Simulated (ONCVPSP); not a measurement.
**Am (Z = 95): ONCV pseudisation with PW91, scalar-relativistic reference atom.**

Input for ONCVPSP 4.0.1:

```
# ATOM AND REFERENCE CONFIGURATION
# atsym  z   nc   nv     iexc    psfile
  Am 95.00   13    4  -109134      upf
#
#   n    l    f
    1    0    2.00
    2    0    2.00
    2    1    6.00
    3    0    2.00
    3    1    6.00
    3    2   10.00
    4    0    2.00
    4    1    6.00
    4    2   10.00
    4    3   14.00
    5    0    2.00
    5    1    6.00
    5    2   10.00
    5    3    7.00
    6    0    2.00
    6    1    6.00
    7    0    1.00
#
# PSEUDOPOTENTIAL AND OPTIMIZATION
# lmax
    3
#
#   l,   rc,      ep,       ncon, nbas, qcut
    0    2.25    0.00    3    7    5.70
    1    2.90    0.00    4    7    4.40
    2    3.10    0.10    5    9    2.80
    3    1.70    0.00    4    9    8.30
#
# LOCAL POTENTIAL
# lloc, lpopt,  rc(5),   dvloc0
    4    4    1.35    6.00
#
# VANDERBILT-KLEINMAN-BYLANDER PROJECTORs
# l, nproj, debl
    0    2    2.60
    1    2    1.70
    2    2    2.90
    3    2    3.50
#
# MODEL CORE CHARGE
# icmod, fcfact, rcfact
    0    0.00    0.00
#
# LOG DERIVATIVE ANALYSIS
# epsh1, epsh2, depsh
   -4.00    5.00    0.02
#
# OUTPUT GRID
# rlmax, drl
    6.00    0.01
#
# TEST CONFIGURATIONS
# ncnf
    4
# nvcnf
#   n    l    f
    4
    5    3    7.00
    6    0    2.00
    6    1    6.00
    7    0    2.00
#
    4
    5    3    7.00
    6    0    2.00
    6    1    6.00
    7    0    0.00
#
    4
    5    3    6.00
    6    0    2.00
    6    1    6.00
    7    0    0.00
#
    5
    5    3    6.00
    6    0    2.00
    6    1    6.00
    7    0    2.00
    6    2    1.00
#
```

Command:

```bash
oncvpsp.x < Am.dat > Am.out
```

Resulting log (shortened: citation, most of the input echo, consistency checks and plot data are left out):

```
ONCVPSP  (Optimized Norm-Conservinng Vanderbilt PSeudopotential)
scalar-relativistic version 4.0.1

#   n    l    f        energy (Ha)
    1    0    2.00    -4.6185227E+03
    2    0    2.00    -8.7442049E+02
    2    1    6.00    -7.1722030E+02
    3    0    2.00    -2.2318771E+02
    3    1    6.00    -1.7992659E+02
    3    2   10.00    -1.4444276E+02
    4    0    2.00    -5.8073267E+01
    4    1    6.00    -4.3973216E+01
    4    2   10.00    -3.0488806E+01
    4    3   14.00    -1.6428703E+01
    5    0    2.00    -1.3212905E+01
    5    1    6.00    -8.7861698E+00
    5    2   10.00    -4.3170137E+00
    5    3    7.00    -3.2552004E-01
    6    0    2.00    -2.1032970E+00
    6    1    6.00    -1.0751722E+00
    7    0    1.00    -3.3307444E-01

Reference configufation results
  iterations    39
  all-electron total energy (Ha)   -3.03925554D+04

Begin loop to  construct optimized pseudo wave functions
and semi-local pseudopoentials for all angular momenta

Calculating optimized projector #   1

 for l=   0

    Fraction of norm inside rc  0.959587
    Optimizing pswf for qcut=   5.70 a_B^-1,  ecut=  16.22 Ha
    Residual kinetic energy error=  9.49D-07 Ha

    Energy error per electron        Cutoff
         Ha          eV             Ha
         0.01000     0.27211        7.97
         0.00100     0.02721       10.63
         0.00010     0.00272       12.79
         0.00001     0.00027       14.36

Calculating optimized projector #   2

 for l=   0

    Fraction of norm inside rc  0.085833
    Optimizing pswf for qcut=   5.70 a_B^-1,  ecut=  16.22 Ha
    Residual kinetic energy error=  8.41D-07 Ha

    Energy error per electron        Cutoff
         Ha          eV             Ha
         0.01000     0.27211        6.43
         0.00100     0.02721       10.13
         0.00010     0.00272       12.59
         0.00001     0.00027       14.36

   Wellstate for l =  1  n =  8
     eigenvalue =   0.6248
     asymptotic potential =   1.1248
     half-point radius =  5.4140

Calculating optimized projector #   1

 for l=   1

    Fraction of norm inside rc  0.957335
    Optimizing pswf for qcut=   4.40 a_B^-1,  ecut=   9.69 Ha
    Residual kinetic energy error=  5.46D-08 Ha

    Energy error per electron        Cutoff
         Ha          eV             Ha
         0.01000     0.27211        4.27
         0.00100     0.02721        5.65
         0.00010     0.00272        6.77
         0.00001     0.00027        7.86

Calculating optimized projector #   2

 for l=   1

    Fraction of norm inside rc  0.196724
    Optimizing pswf for qcut=   4.40 a_B^-1,  ecut=   9.69 Ha
    Residual kinetic energy error=  2.17D-05 Ha

    Energy error per electron        Cutoff
         Ha          eV             Ha
         0.01000     0.27211        3.90
         0.00100     0.02721        5.16
         0.00010     0.00272        6.88
         0.00001     0.00027       13.88

WARNING wellstate: localized bound state found for n= 6 l= 2
WARNING this state with energy -0.24899347
WARNING will be used for the first projector

   Wellstate for l =  2  n =  9
     eigenvalue =   2.6510
     asymptotic potential =   3.1510
     half-point radius =  4.9121

Calculating optimized projector #   1

 for l=   2

    Fraction of norm inside rc  0.592920
    Optimizing pswf for qcut=   2.79 a_B^-1,  ecut=   3.90 Ha
    Residual kinetic energy error=  5.20D-03 Ha

    Energy error per electron        Cutoff
         Ha          eV             Ha
         0.01000     0.27211        3.48
         0.00100     0.02721        7.50
         0.00010     0.00272       25.64
         0.00001     0.00027       30.27

Calculating optimized projector #   2

 for l=   2

    Fraction of norm inside rc  0.197296
    Optimizing pswf for qcut=   2.79 a_B^-1,  ecut=   3.90 Ha
    Residual kinetic energy error=  4.32D-01 Ha

    Energy error per electron        Cutoff
         Ha          eV             Ha
         0.01000     0.27211        5.61
         0.00100     0.02721       10.64
         0.00010     0.00272       29.78
         0.00001     0.00027       37.34

   Wellstate for l =  3  n =  7
     eigenvalue =   3.1745
     asymptotic potential =   3.6745
     half-point radius =  2.9771

Calculating optimized projector #   1

 for l=   3

    Fraction of norm inside rc  0.774509
    Optimizing pswf for qcut=   8.31 a_B^-1,  ecut=  34.50 Ha
    Residual kinetic energy error=  5.38D-04 Ha

    Energy error per electron        Cutoff
         Ha          eV             Ha
         0.01000     0.27211       28.70
         0.00100     0.02721       33.45
         0.00010     0.00272       88.96
         0.00001     0.00027      126.12

Calculating optimized projector #   2

 for l=   3

    Fraction of norm inside rc  0.142309
    Optimizing pswf for qcut=   8.31 a_B^-1,  ecut=  34.50 Ha
    Residual kinetic energy error=  3.17D-03 Ha

    Energy error per electron        Cutoff
         Ha          eV             Ha
         0.01000     0.27211       31.47
         0.00100     0.02721       48.44
         0.00010     0.00272      138.01
         0.00001     0.00027      155.91

Construct Vanderbilt / Kleinmman-Bylander projectors

B matrix Hermiticity error, ll=   0
   1   2    1.9980E-04

  Orthonormal projector coefficients  4.5322E+00  1.3290E+00

B matrix Hermiticity error, ll=   1
   1   2   -1.5932E-04

  Orthonormal projector coefficients  2.8207E+00  7.7018E-01

B matrix Hermiticity error, ll=   2
   1   2    1.1692E-04

  Orthonormal projector coefficients  8.3003E+00  2.0573E+00

B matrix Hermiticity error, ll=   3
   1   2   -5.8954E-04

  Orthonormal projector coefficients -9.0357E+00 -2.6451E+00

Pseudoatom total energy  -82.858639

Diagnostic tests using Vanderbilt-Kleinman-Bylander pseudopotentials
  1 or more projectors used as specified by nproj input data

   l    rcore       rmatch      e in        delta e   norm test  slope test

   0   2.2577123   2.3262613  -2.1032970   0.0000040   1.0001736   1.0001667
   0   2.2577123   2.3262613  -0.3330744   0.0000032   1.0000378   1.0000198

   1   2.9025773   2.9907058  -1.0751722   0.0000002   1.0000974   1.0000958
   1   2.9025773   2.9907058   0.6248278   0.0000072   1.0001100   1.0001100

   2   3.1185992   3.2132866  -0.2489935   0.0000001   1.0000125   1.0000163
   2   3.1185992   3.2132866   2.6510065   0.0000028   1.0001737   1.0001737

   3   1.7043685   1.7561168  -0.3255200  -0.0000005   1.0001750   1.0001665
   3   1.7043685   1.7561168   3.1744800   0.0001207   1.0002747   1.0002747

 Testing for bound ghosts
   n   l    E NL Schr. Eq   E Basis Diag.   E Cutoff

   1   0       -2.103293       -2.103175     37.44
   2   0       -0.333071       -0.317709     37.44

   2   1       -1.075172       -1.074958     26.68

   3   2       -0.248993       -0.248465     45.54

   4   3       -0.325521       -0.324010    170.00

 Testing for highly-localized positive-energy ghosts
       l    <radius>/rc     E Basis Diag.   E Cutoff

       2        0.644852       12.081341     45.54  WARNING - GHOST(+)

Test configuration 0

   n   l     f        eae           eps        diff
   1   0  2.0000-4618.52270856
   2   0  2.0000 -874.42048956
   2   1  6.0000 -717.22030442
   3   0  2.0000 -223.18771270
   3   1  6.0000 -179.92658855
   3   2 10.0000 -144.44276185
   4   0  2.0000  -58.07326666
   4   1  6.0000  -43.97321581
   4   2 10.0000  -30.48880627
   4   3 14.0000  -16.42870303
   5   0  2.0000  -13.21290524
   5   1  6.0000   -8.78616977
   5   2 10.0000   -4.31701369
   5   3  7.0000   -0.32552004   -0.32552051   -4.67D-07
   6   0  2.0000   -2.10329695   -2.10329297    3.98D-06
   6   1  6.0000   -1.07517220   -1.07517199    2.09D-07
   7   0  1.0000   -0.33307444   -0.33307123    3.22D-06

    Total energies and differences
      AE_ref= -3.03925554D+04  AE_tst= -3.03925554D+04  dif=  0.00D+00
      PS_ref= -8.28586393D+01  PS_tst= -8.28586393D+01  dif=  5.49D-12
      PSP excitation error= -5.49D-12

Test configuration 1

   n   l     f        eae           eps        diff
   1   0  2.0000-4618.29142674
   2   0  2.0000 -874.19026507
   2   1  6.0000 -716.99004412
   3   0  2.0000 -222.95844348
   3   1  6.0000 -179.69732104
   3   2 10.0000 -144.21346266
   4   0  2.0000  -57.84384916
   4   1  6.0000  -43.74377562
   4   2 10.0000  -30.25937557
   4   3 14.0000  -16.19937340
   5   0  2.0000  -12.98338149
   5   1  6.0000   -8.55640775
   5   2 10.0000   -4.08676161
   5   3  7.0000   -0.09443853   -0.09413477    3.04D-04
   6   0  2.0000   -1.86994168   -1.87023709   -2.95D-04
   6   1  6.0000   -0.84174466   -0.84215081   -4.06D-04
   7   0  2.0000   -0.14407308   -0.14410558   -3.25D-05

    Total energies and differences
      AE_ref= -3.03925554D+04  AE_tst= -3.03927919D+04  dif= -2.36D-01
      PS_ref= -8.28586393D+01  PS_tst= -8.30952866D+01  dif= -2.37D-01
      PSP excitation error=  2.03D-04

Test configuration 2

   n   l     f        eae           eps        diff
   1   0  2.0000-4618.79194362
   2   0  2.0000 -874.68824056
   2   1  6.0000 -717.48809336
   3   0  2.0000 -223.45418688
   3   1  6.0000 -180.19305760
   3   2 10.0000 -144.70927383
   4   0  2.0000  -58.33990557
   4   1  6.0000  -44.23987489
   4   2 10.0000  -30.75544673
   4   3 14.0000  -16.69521128
   5   0  2.0000  -13.47955650
   5   1  6.0000   -9.05307246
   5   2 10.0000   -4.58442611
   5   3  7.0000   -0.59269155   -0.59304805   -3.57D-04
   6   0  2.0000   -2.37353900   -2.37319951    3.39D-04
   6   1  6.0000   -1.34328277   -1.34276824    5.15D-04

    Total energies and differences
      AE_ref= -3.03925554D+04  AE_tst= -3.03921174D+04  dif=  4.38D-01
      PS_ref= -8.28586393D+01  PS_tst= -8.24203572D+01  dif=  4.38D-01
      PSP excitation error= -2.57D-04

Test configuration 3

   n   l     f        eae           eps        diff
   1   0  2.0000-4619.32956525
   2   0  2.0000 -875.23435900
   2   1  6.0000 -718.03370118
   3   0  2.0000 -224.00913810
   3   1  6.0000 -180.74797956
   3   2 10.0000 -145.26390562
   4   0  2.0000  -58.89307314
   4   1  6.0000  -44.79266473
   4   2 10.0000  -31.30821911
   4   3 14.0000  -17.24895066
   5   0  2.0000  -14.02954584
   5   1  6.0000   -9.59959618
   5   2 10.0000   -5.12346771
   5   3  6.0000   -1.08861621   -1.08255046    6.07D-03
   6   0  2.0000   -2.86070923   -2.86280075   -2.09D-03
   6   1  6.0000   -1.79291571   -1.79597003   -3.05D-03

    Total energies and differences
      AE_ref= -3.03925554D+04  AE_tst= -3.03912808D+04  dif=  1.27D+00
      PS_ref= -8.28586393D+01  PS_tst= -8.15877273D+01  dif=  1.27D+00
      PSP excitation error=  3.69D-03

Test configuration 4

   n   l     f        eae           eps        diff
   1   0  2.0000-4618.45279654
   2   0  2.0000 -874.35927655
   2   1  6.0000 -717.15854730
   3   0  2.0000 -223.13753392
   3   1  6.0000 -179.87641497
   3   2 10.0000 -144.39205230
   4   0  2.0000  -58.02161724
   4   1  6.0000  -43.92121353
   4   2 10.0000  -30.43680043
   4   3 14.0000  -16.37786116
   5   0  2.0000  -13.15893257
   5   1  6.0000   -8.72868227
   5   2 10.0000   -4.25171305
   5   3  6.0000   -0.22150829   -0.21742212    4.09D-03
   6   0  2.0000   -1.98761476   -1.99297452   -5.36D-03
   6   1  6.0000   -0.93249093   -0.93765079   -5.16D-03
   7   0  2.0000   -0.16520386   -0.16568743   -4.84D-04
   6   2  1.0000   -0.07885354   -0.07797386    8.80D-04

    Total energies and differences
      AE_ref= -3.03925554D+04  AE_tst= -3.03926949D+04  dif= -1.39D-01
      PS_ref= -8.28586393D+01  PS_tst= -8.30016184D+01  dif= -1.43D-01
      PSP excitation error=  3.55D-03
```

The run took about 6.8 s on one core of a shared server CPU.
